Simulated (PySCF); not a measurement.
# Spin–spin coupling constants

Molfile (atoms numbered from 1):
```
C3H10Ge
     RDKit          3D

 14 13  0  0  0  0  0  0  0  0999 V2000
   -0.1991    1.7791   -0.4733 C   0  0  0  0  0  0  0  0  0  0  0  0
    0.0833    0.1061    0.4999 Ge  0  0  0  0  0  4  0  0  0  0  0  0
    1.6446   -0.8255   -0.2222 C   0  0  0  0  0  0  0  0  0  0  0  0
   -1.5028   -1.0279    0.3413 C   0  0  0  0  0  0  0  0  0  0  0  0
    0.6775    2.4372   -0.3807 H   0  0  0  0  0  0  0  0  0  0  0  0
   -0.3671    1.5761   -1.5418 H   0  0  0  0  0  0  0  0  0  0  0  0
   -1.0760    2.3158   -0.0820 H   0  0  0  0  0  0  0  0  0  0  0  0
    0.3306    0.4260    1.9947 H   0  0  0  0  0  0  0  0  0  0  0  0
    1.8560   -1.7388    0.3533 H   0  0  0  0  0  0  0  0  0  0  0  0
    1.4679   -1.1111   -1.2703 H   0  0  0  0  0  0  0  0  0  0  0  0
    2.5353   -0.1809   -0.1855 H   0  0  0  0  0  0  0  0  0  0  0  0
   -1.6997   -1.2626   -0.7157 H   0  0  0  0  0  0  0  0  0  0  0  0
   -2.3877   -0.5204    0.7529 H   0  0  0  0  0  0  0  0  0  0  0  0
   -1.3641   -1.9741    0.8851 H   0  0  0  0  0  0  0  0  0  0  0  0
  1  2  1  0
  2  3  1  0
  2  4  1  0
  1  5  1  0
  1  6  1  0
  1  7  1  0
  2  8  1  0
  3  9  1  0
  3 10  1  0
  3 11  1  0
  4 12  1  0
  4 13  1  0
  4 14  1  0
M  END
```

Couplings: B3LYP/pcJ-1 (pcSseg-1 on Ge) (without the spin–dipole term) in PySCF 2.14, geometry PBE0-D3(BJ)/def2-SVP; gas phase, one conformer, non-relativistic. Couplings are averaged over pairs made equivalent by symmetry, fast rotation or ring inversion, so a value needn't be that of the named pair in this geometry, while other rotamers aren't included; one pair stands for each set, and the list holds those of at least 1.5 Hz over up to four bonds.

Isotopes: 13C, 1H.

| pair | bonds | J (Hz) |
| --- | --- | --- |
| C1, H5 | 1 | 134.3 |
| C1, C3 | 2 | 3.4 |
| C1, H8 | 2 | ? |
| H5, H6 | 2 | -13.3 |
| C1, H9 | 3 | ? |
| H5, H8 | 3 | 2.9 |

Estimate the withheld couplings, with signs.

Answers


- 2J(C1,H8) = 9.9 Hz
- 3J(C1,H9) = 2.2 Hz (mean over equivalent pairs that range from -0.1 to 6.5 Hz in this conformer)

Relativistic effects of the heavier atoms present are left out.

Time and hardware: the PySCF run behind this (14 atoms in its input) took 41 s of wall time on one thread (processor not recorded).
